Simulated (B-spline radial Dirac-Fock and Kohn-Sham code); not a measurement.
# How core holes in Rf²⁺ decay

System: Rf²⁺ in the configuration [Rn] 5f14 7s2 (predicted ground configuration).

The computed values come from a B-spline atomic structure program: a relativistic independent-particle model: LDA orbitals of the hole state, radiative multipoles to third order, Auger rates from the Coulomb interaction with a continuum orbital, Dirac-Fock energies.

Partial widths are in eV. Coster-Kronig decay leaves a hole in the same principal shell; its rates are the weakest part of the model, often 1.5 to 2.5 times too large and more for N holes. Holes without an open Auger channel, or with an unreliable SCF state, are not listed.

```tsv
hole	radiative	Auger	Coster-Kronig	total	fluorescence yield	lifetime (fs)
K (1s)	148	2.67	0	150	0.982	0.00438
L1 (2s)	4.70	2.43	11.5	18.6	0.252	0.0354
L2 (2p1/2)	7.81	3.17	2.56	13.5	0.577	0.0486
L3 (2p3/2)	6.33	5.30	0	11.6	0.544	0.0566
M1 (3s)	0.256	1.97	19.3	21.5	0.0119	0.0306
M2 (3p1/2)	0.259	2.04	15.0	17.3	0.0150	0.0381
M3 (3p3/2)	0.292	3.20	9.62	13.1	0.0223	0.0502
M4 (3d3/2)	0.415	4.45	0.562	5.43	0.0764	0.121
M5 (3d5/2)	0.376	4.83	0	5.20	0.0722	0.126
N1 (4s)	0.0193	0.711	12.9	13.7	0.00141	0.0482
N2 (4p1/2)	0.0224	0.751	12.5	13.3	0.00169	0.0496
N3 (4p3/2)	0.0144	0.888	9.36	10.3	0.00140	0.0642
N4 (4d3/2)	0.0106	1.05	5.61	6.67	0.00159	0.0987
N5 (4d5/2)	0.00831	1.20	5.18	6.38	0.00130	0.103
N6 (4f5/2)	0.000363	1.11	0	1.11	0.000326	0.591
N7 (4f7/2)	0.000316	1.18	0	1.18	0.000268	0.558
```
